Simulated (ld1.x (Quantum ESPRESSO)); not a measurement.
## Cm (Z = 96) TM: all-electron and pseudo phase curves

| Property | Result |
| --- | --- |
| Element | Cm (Z = 96) |
| Generator | ld1.x (Quantum ESPRESSO) 7.5 |
| Type | norm-conserving Troullier–Martins (Kleinman–Bylander form) |
| Functional | LDA (PZ) |
| Relativity | scalar-relativistic |
| Frozen core | [Rn] |
| Valence charge | 10 |
| Reference configuration | 5f7 6d1 7s1.5 7p0.5 |
| Partial waves | 7s (bound): rc 2.90 bohr; 6d (bound): rc 3.80 bohr; 5f (bound): rc 1.30 bohr; 7p (bound): rc 3.60 bohr |
| Local potential | the p channel |
| Core correction | a·sin(br)/r model core, default radius (core density twice the valence density) |

The phase is arctan(r·u′/u) with u = r·R(r), unwrapped; energies in Ry, scanned from -3 to 5 Ry. A pole is an energy at which the radial function vanishes at the test radius. The pseudo phase is shifted by a multiple of π to meet the all-electron one at the reference energy, and phase errors are pseudo minus all-electron; the curves can meet again beyond the range given. Levels narrower than the energy grid can be missing from the lists of poles. n/a: not evaluated, since a narrow level or a reset projector energy made the automatic matching unsafe.

```tsv
channel	radius (bohr)	reference energy (Ry)	poles, all-electron	poles, pseudo	unbroken range about the reference energy with phases within 0.05 rad	phase error 1 Ry above the reference energy (rad)
s	4.12	-0.38	0.19, 3.75	0.02, 0.55, 4.56	below 0.0	-3.042
p	4.12	-0.12	-1.96, 1.12	0.87, 2.84	-1.9 to 0.7	-0.063
d	4.12	-0.21	0.02, 2.66	0.04, 3.63	below 0.5	+0.161
f	4.12	-0.57	1.78, 5.00	2.94	n/a	n/a
```

Phases in the d channel:

| E (Ry) | all-electron | pseudo |
| --- | --- | --- |
| -3.00 | 1.427 | 1.428 |
| -2.52 | 1.414 | 1.414 |
| -2.04 | 1.394 | 1.396 |
| -1.56 | 1.365 | 1.367 |
| -1.08 | 1.312 | 1.316 |
| -0.60 | 1.147 | 1.157 |
| -0.12 | -1.347 | -1.343 |
| 0.36 | -1.772 | -1.738 |
| 0.84 | -2.144 | -1.945 |
| 1.32 | -3.986 | -2.677 |
| 1.80 | -4.526 | -4.198 |
| 2.28 | -4.656 | -4.514 |
| 2.76 | -4.725 | -4.620 |
| 3.24 | -4.784 | -4.678 |
| 3.72 | -4.863 | -4.719 |
| 4.20 | -5.057 | -4.756 |
| 4.68 | -6.624 | -4.798 |

Time and hardware: the calculation behind this needed 3.2 s of wall time on one thread (processor not recorded).
